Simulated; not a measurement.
Cm18+, 78 electrons, occupied as [Xe] 4f14 5d10 (the NIST ground configuration).

Calculated with a radial shooting solver on a logarithmic mesh with Libxc functionals: scalar-relativistic Kohn-Sham, LB94 model potential, spin-unpolarised, spherical densities, finite nucleus; Fermi nuclear charge, rms radius 5.8153 fm.

Energy parts (hartree):
kinetic: 37319.7638
electron-nucleus: -78372.4278
Hartree: 10443.8790
(The LB94 potential has no energy functional, so no total or exchange-correlation energy is given.)

Orbitals (lengths in bohr, moments of r in powers of bohr; r(90%) holds 90 % of the orbital's charge):
| orbital | occ. | eigenvalue (hartree) | r(90%) | <r> |
|---|---|---|---|---|
| 1s | 2 | -4757.688 | 0.0238 | 0.01279 |
| 2s | 2 | -916.4239 | 0.0839 | 0.05363 |
| 2p | 6 | -752.6037 | 0.0828 | 0.05056 |
| 3s | 2 | -245.1277 | 0.203 | 0.1385 |
| 3p | 6 | -200.1091 | 0.215 | 0.1436 |
| 3d | 10 | -163.4453 | 0.202 | 0.1309 |
| 4s | 2 | -74.05763 | 0.427 | 0.2986 |
| 4p | 6 | -59.39761 | 0.466 | 0.3231 |
| 4d | 10 | -45.46135 | 0.492 | 0.3338 |
| 4f | 14 | -31.04168 | 0.499 | 0.3247 |
| 5s | 2 | -26.86559 | 0.848 | 0.6029 |
| 5p | 6 | -22.05472 | 0.952 | 0.6739 |
| 5d | 10 | -17.17609 | 1.08 | 0.7568 |
| 5f | 0 | -12.37310 | 1.29 | 0.8840 |
| 6s | 0 | -13.43669 | 1.53 | 1.113 |
| 6p | 0 | -11.62307 | 1.70 | 1.232 |
| 6d | 0 | -9.62764 | 1.93 | 1.385 |

The highest occupied level is 5d at -467.39 eV. The electron density at the nucleus is 9.663e+06 e/bohr^3 (large components only).

The run behind this needed 14 s (wall time) on one thread (processor not recorded).
